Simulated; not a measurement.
Several starts with the same atoms were relaxed. SiF(OH)3. Multiplicity 1 throughout.

Calculation: PBE0/def2-TZVP, restricted.

|  | start | first stationary point | final structure | point group | ΔE (kcal/mol) |
|---|---|---|---|---|---|
| A | seesaw, trans F/O | minimum | same bonds, tetrahedral | C1 | 0.0 |
| B | square planar, trans F/O, O/O | minimum | same bonds, tetrahedral; against E: another conformation, F–Si–O–H torsions 59° against 47/85/165° | C3 | 0.1 |
| C | tetrahedral | first-order saddle (Cs; tetrahedral; against the end: another conformation, H–O–Si–O torsions 45/121/168° against 60/61/178/179°) | same bonds, tetrahedral; against E: another conformation, F–Si–O–H torsions 59° against 47/85/165° | C3 | 0.1 |
| D | square pyramidal with the centre at the apex | minimum | same bonds, tetrahedral | C1 | 0.0 |
| E | square pyramidal with the centre at the apex | minimum | same bonds, tetrahedral | C1 | 0.0 |

A symmetric start tends to keep its symmetry and may stop on a saddle point; such points were followed down their imaginary modes. ΔE is the electronic energy of the final structure above the lowest one found. Bonds are judged by distance (1.2 times the sum of covalent radii, 1.32 for bridging hydrogen, 1.5 where pieces are held stiffly; atoms across a flat four-ring of two O, N, S or halogen bridges, and doubly bridged s-block atoms, are not joined). These are local relaxations, not a global search.
